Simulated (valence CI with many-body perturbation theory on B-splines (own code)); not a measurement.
Values are calculated unless marked as measured or tabulated.
**Th LII: what the settings do**

Level of theory: relativistic CI+MBPT: three valence electrons over a frozen Dirac-Fock core [Kr], a basis of 6 s, 6 p, 5 d, 5 f, 1 g functions for each j, with the one-electron correlation potential Σ1, the two-electron term Σ2, the three-electron term Σ3, Breit, model QED; selected CI, second order for the rest, scaled by the run's own slope (own B-spline code, finite nucleus).

The last digits are not significant, and no measured levels were compared; by estimate large intervals hold to a few tenths of a per cent, small ones and those within an open d or f shell to about a per cent. Only levels of the ground parity were solved; by the run's estimate the other parity begins above the list, which can be wrong where configurations are misplaced.

The reference run has the lowest level (4d3/2^3) J=3/2 and an ionisation energy of 2937.20 eV. Its largest variational space holds 2404 state functions.

Levels are named by their leading jj configuration (3d3/2^4 stands for four electrons in 3d with j = 3/2), which in mixed levels can hold well under half, so a name can repeat and another be missing. Letters in brackets count levels of one name in rising energy.

Changed runs:
A. correlating orbitals by l 3 3 3 3 1 → 4 4 3 0 0; screening of Σ1 on → off
B. selection threshold (hartree) 2e-08 → 1e-05
C. size limit of the variational space 10000 → 3000; second order for the rest on → off
D. closed core [Kr] → [Kr] 4d1 (bad on purpose)

Excitation energies of the reference run in cm⁻¹, and shifts in cm⁻¹:

```csv
Level,Reference,A,B,C
(4d3/2^2 4d5/2) J=5/2 [a],386973,-210,0,-0.1
(4d3/2^2 4d5/2) J=3/2,410022,+199,-0.1,+0.2
(4d3/2^2 4d5/2) J=9/2,431325,+356,0,+0.2
(4d3/2^2 4d5/2) J=7/2,431939,+322,-0.2,+0.3
(4d3/2^2 4d5/2) J=1/2,433322,+533,-0.1,0
(4d3/2^2 4d5/2) J=5/2 [b],531102,+1303,0,+0.4
(4d3/2 4d5/2^2) J=7/2 [a],810846,+156,0,0
(4d3/2 4d5/2^2) J=9/2,833069,+375,0,+0.2
(4d3/2 4d5/2^2) J=3/2 [a],850164,+637,0,-0.1
(4d3/2 4d5/2^2) J=1/2,863070,+999,0,0
(4d3/2 4d5/2^2) J=5/2 [a],865014,+767,-0.1,+0.2
(4d3/2 4d5/2^2) J=11/2,872848,+869,0,+0.4
Ionisation energy (eV),2937.20,+0.07,-3e-05,-4e-05
```

Run D: It gave no result: the perturbation theory needs a core of closed shells. The program said: "the core must hold closed shells only".

Timing: 3 of the runs behind this took 12 to 15 s of wall time each, on one thread of AMD EPYC 9R45 (Zen 5). The hosts were shared, so the times are rough.
